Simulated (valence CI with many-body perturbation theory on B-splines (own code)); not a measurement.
## Ts LXXXV: magnetic and hyperfine properties of the levels

Calculated by valence CI with perturbative core correlation (CI+MBPT): five valence electrons over a frozen Dirac-Fock core [Ar] 3d10, radial functions for each j: 9 s, 9 p, 8 d, 6 f, 3 g, 1 h, with the one-electron correlation potential Σ1 (screened to all orders), the two-electron term Σ2, the three-electron term Σ3, Breit, model QED; selected single and double excitations, second order for the rest (own B-spline code, finite nucleus).

The last digits are not significant, and no measured levels were compared; by estimate large intervals hold to a few tenths of a per cent, small ones and those within an open d or f shell to about a per cent. Among the levels kept, up to 630 cm⁻¹ of a level comes from second order outside the variational space, and about a tenth of that is noise between levels of different J, which matters for small intervals. The start configuration was taken from a lighter ion of the sequence.

A/g_I is the dipole constant over the nuclear g factor μ/I (μ in nuclear magnetons, uniformly magnetised nucleus), B/Q the quadrupole constant per barn. Both hold the static response of the core; the bare values leave it out. Large factors of s and p1/2 electrons are usually good to 5 to 10 %; those of open d and f shells near neutrality can be off by tens of per cent, and small factors of p3/2, d and f electrons come from cancelling terms and can be off by a factor of two or in sign, in half-filled shells by more. B is blank for J = 1/2, where it vanishes, and for nearly pure S terms. Energies count from the lowest level.

Levels are named by their leading jj configuration (3d3/2^4 stands for four electrons in 3d with j = 3/2), which in mixed levels can hold well under half, so a name can repeat and another be missing. Letters in brackets count levels of one name in rising energy.

```tsv
Level	E (eV)	g	A/g_I (MHz)	A/g_I bare	B/Q (MHz/b)	B/Q bare
(4s^2 4p1/2^2 4p3/2) J=3/2	0.0	1.322	349000	335000	870000	851000
(4s^2 4p1/2^2 4d3/2) J=3/2	319.5	0.780	192000	192000	170000	167000
(4s^2 4p1/2^2 4d5/2) J=5/2	545.2	1.187	65200	65800	128000	124000
(4s^2 4p1/2^2 4f5/2) J=5/2	882.0	0.841	35400	42100	28500	22700
(4s^2 4p1/2^2 4f7/2) J=7/2	955.4	1.129	21200	23200	22000	11600
(4s^2 4p1/2 4p3/2^2) J=3/2	1230.8	1.453	-2470000	-2420000	28000	27400
(4s^2 4p1/2 4p3/2^2) J=5/2	1239.6	1.182	3170000	3090000	3700	3720
(4s^2 4p1/2 4p3/2^2) J=1/2	1253.0	0.640	1.44e+07	1.41e+07		
(4s 4p1/2^2 4p3/2^2) J=5/2	1455.0	1.450	6220000	6070000	78400	76800
(4s 4p1/2^2 4p3/2^2) J=1/2	1483.9	1.988	2.92e+07	2.85e+07		
(4s 4p1/2^2 4p3/2^2) J=3/2	1485.3	1.177	-5300000	-5180000	-50500	-49600
(4s^2 4p1/2 4p3/2 4d3/2) J=5/2 [a]	1547.2	0.956	2390000	2340000	-72500	-70400
(4s^2 4p1/2 4p3/2 4d3/2) J=3/2 [a]	1549.4	0.881	2250000	2200000	-511000	-500000
(4s^2 4p1/2 4p3/2 4d3/2) J=1/2 [a]	1549.6	0.187	6330000	6200000		
(4s^2 4p1/2 4p3/2 4d3/2) J=7/2	1557.3	1.000	2290000	2240000	1030000	1010000
(4s^2 4p1/2 4p3/2 4d3/2) J=5/2 [b]	1585.8	1.129	-973000	-952000	945000	926000
(4s^2 4p1/2 4p3/2 4d3/2) J=3/2 [b]	1590.0	1.176	-122000	-122000	73300	71000
(4s^2 4p1/2 4p3/2 4d3/2) J=1/2 [b]	1591.7	1.662	4490000	4370000		
(4s^2 4p1/2 4p3/2 4d5/2) J=7/2 [a]	1757.8	1.300	-1410000	-1380000	935000	914000
(4s^2 4p1/2 4p3/2 4d5/2) J=9/2	1768.2	1.171	1760000	1720000	992000	970000
(4s 4p1/2^2 4p3/2 4d3/2) J=5/2 [a]	1770.9	1.227	4690000	4580000	305000	299000
(4s 4p1/2^2 4p3/2 4d3/2) J=3/2 [a]	1771.8	1.226	1930000	1880000	22900	21700
(4s^2 4p1/2 4p3/2 4d5/2) J=3/2 [a]	1771.8	1.312	-2750000	-2690000	-361000	-354000
(4s 4p1/2^2 4p3/2 4d3/2) J=1/2 [a]	1772.8	2.239	1.53e+07	1.49e+07		
(4s^2 4p1/2 4p3/2 4d5/2) J=5/2 [a]	1775.5	1.095	2800000	2740000	-630000	-617000
(4s 4p1/2^2 4p3/2 4d3/2) J=7/2	1781.7	1.200	4520000	4410000	1020000	1000000
(4s^2 4p1/2 4p3/2 4d5/2) J=5/2 [b]	1791.3	1.296	-1680000	-1640000	-41800	-41300
(4s^2 4p1/2 4p3/2 4d5/2) J=7/2 [b]	1795.4	1.134	2180000	2130000	-97600	-96000
(4s 4p1/2^2 4p3/2 4d3/2) J=3/2 [b]	1798.7	1.005	2530000	2470000	-463000	-453000
(4s^2 4p1/2 4p3/2 4d5/2) J=3/2 [b]	1800.4	0.934	4670000	4570000	89700	87600
(4s^2 4p1/2 4p3/2 4d5/2) J=1/2	1802.0	1.218	-4810000	-4690000		
(4s 4p1/2^2 4p3/2 4d3/2) J=5/2 [b]	1805.6	0.926	-2360000	-2310000	590000	579000
(4s 4p1/2^2 4p3/2 4d3/2) J=1/2 [b]	1807.8	0.539	5200000	5090000		
(4s^2 4p1/2 4d3/2^2) J=5/2	1873.7	0.755	2930000	2870000	36800	36000
(4s^2 4p1/2 4d3/2^2) J=1/2	1909.6	0.638	1.43e+07	1.40e+07		
(4s^2 4p1/2 4d3/2^2) J=3/2	1917.8	0.804	-2640000	-2570000	-16400	-16000
(4s 4p1/2^2 4p3/2 4d5/2) J=9/2	1978.2	1.321	3480000	3390000	994000	972000
(4s 4p1/2^2 4p3/2 4d5/2) J=5/2 [a]	1996.9	1.355	5690000	5560000	-509000	-498000
(4s 4p1/2^2 4p3/2 4d5/2) J=7/2 [a]	2005.5	1.251	1270000	1240000	565000	552000
(4s 4p1/2^2 4p3/2 4d5/2) J=3/2 [a]	2008.7	1.105	-3880000	-3790000	-502000	-491000
```

The calculation behind this took 5.6 min on one thread of Intel Xeon Platinum 8259CL (Skylake/Cascade Lake). The host was shared with other jobs.
